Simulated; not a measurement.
The erbium ion Er3+, 65 electrons, occupied as [Xe] 4f11 (the NIST ground configuration).

All-electron calculation, Dirac Kohn-Sham, PBE, spin-unpolarised, spherical densities, point nucleus; open shells fill j = l - 1/2 first. Program: a radial shooting solver on a logarithmic mesh with Libxc functionals.

Energy parts (hartree):
part                       energy
total                 -13098.1376
kinetic                14460.6341
electron-nucleus      -32335.2075
Hartree                 5054.7007
exchange-correlation    -278.2649

Orbitals (lengths in bohr, moments of r in powers of bohr; <r^-3> diverges for s and p1/2; r(max) is where P^2 peaks):
orbital  occ.  eigenvalue (hartree)  <r^-3>       <r^4>   r(max)      <r^2>  small-component weight
1s1/2       2             -2107.259       -   8.641e-07  0.01285  0.0005677                6.48e-02
2s1/2       2             -354.8127       -   0.0001338  0.07340   0.008774                1.45e-02
2p1/2       2             -337.9726       -  0.00008190  0.05512   0.006330                1.45e-02
2p3/2       4             -304.2775   12190   0.0001118  0.06134   0.007549                1.33e-02
3s1/2       2             -80.45793       -    0.005076   0.2074    0.05793                4.66e-03
3p1/2       2             -73.07629       -    0.004557   0.1950    0.05362                4.60e-03
3p3/2       4             -65.99994    2658    0.005746   0.2080    0.06047                4.26e-03
3d3/2       4             -53.38940   452.3    0.004041   0.1642    0.04764                4.15e-03
3d5/2       6             -51.84329   395.4    0.004340   0.1679    0.04954                4.05e-03
4s1/2       2             -16.85454       -      0.1234   0.4742     0.2912                1.50e-03
4p1/2       2             -13.90459       -      0.1384   0.4764     0.3041                1.42e-03
4p3/2       4             -12.30859   600.0      0.1749   0.5039     0.3417                1.29e-03
4d3/2       4              -7.45548   87.59      0.2418   0.5065     0.3851                1.11e-03
4d5/2       6              -7.16472   75.25      0.2610   0.5154     0.3999                1.08e-03
4f5/2       6              -1.32079   11.53       1.525   0.5033     0.7532                6.73e-04
4f7/2       5              -1.27831   11.04       1.655   0.5085     0.7808                6.58e-04
5s1/2       2              -3.00699       -       4.262    1.104      1.699                3.15e-04
5p1/2       2              -2.18630       -       6.858    1.198      2.118                2.53e-04
5p3/2       4              -1.97063   79.95       8.961    1.279      2.421                2.23e-04

The highest occupied level is 4f7/2 at -34.785 eV. Summed over all electrons, <r^2> = 33.25 bohr^2, which gives a Langevin (diamagnetic) susceptibility term of -26.3 x 10^-6 cm^3/mol. The density falls to 0.001 e/bohr^3 at r = 3.14 bohr.

The run behind this needed 0.09 s on one thread (processor not recorded).
